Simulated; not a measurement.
Values are calculated unless marked as measured or tabulated.
Bk0.6+, 96.4 electrons, occupied as [Xe] 4f14 5d10 5f9 6s1.4 6p6 7s2 (fractional occupations, a model configuration). Level of theory: Dirac Kohn-Sham, PBEsol, spin-unpolarised, spherical densities, finite nucleus; open shells are shared between the two j in proportion to 2j + 1; Fermi nuclear charge, rms radius 5.82 fm (estimated from 0.836 A^(1/3) + 0.57 fm) (a radial shooting solver on a logarithmic mesh with Libxc functionals).

Unscreened Slater integrals over Kohn-Sham orbitals (eV). Large and small components are both included.

integral           value
F0(7s1/2,7s1/2)   6.8238
F0(7s1/2,5f7/2)   8.6140
G3(7s1/2,5f7/2)  0.52935
F0(7s1/2,5f5/2)   8.6400
G3(7s1/2,5f5/2)  0.48913
F0(7s1/2,6p3/2)   8.3272
G1(7s1/2,6p3/2)   1.0264
F0(5f7/2,5f7/2)   20.262
F2(5f7/2,5f7/2)   9.8831
F4(5f7/2,5f7/2)   6.3974
F6(5f7/2,5f7/2)   4.6777
F0(5f7/2,5f5/2)   20.595
F2(5f7/2,5f5/2)   10.063
F4(5f7/2,5f5/2)   6.5201
G2(5f7/2,5f5/2)   10.048
G4(5f7/2,5f5/2)   6.5126
G6(5f7/2,5f5/2)   4.7648
F0(5f7/2,6p3/2)   15.944
F2(5f7/2,6p3/2)   6.9162
G2(5f7/2,6p3/2)   4.5558
G4(5f7/2,6p3/2)   3.3378
F0(5f5/2,5f5/2)   20.943
F2(5f5/2,5f5/2)   10.259
F4(5f5/2,5f5/2)   6.6564
F0(5f5/2,6p3/2)   16.094
F2(5f5/2,6p3/2)   6.8646
G2(5f5/2,6p3/2)   4.3682
G4(5f5/2,6p3/2)   3.2246
F0(6p3/2,6p3/2)   14.097
F2(6p3/2,6p3/2)   7.6776

Run time: the calculation behind this needed 0.21 s of wall time on one thread of Intel Xeon Platinum 8375C. The host was shared with other jobs, which can slow a run.
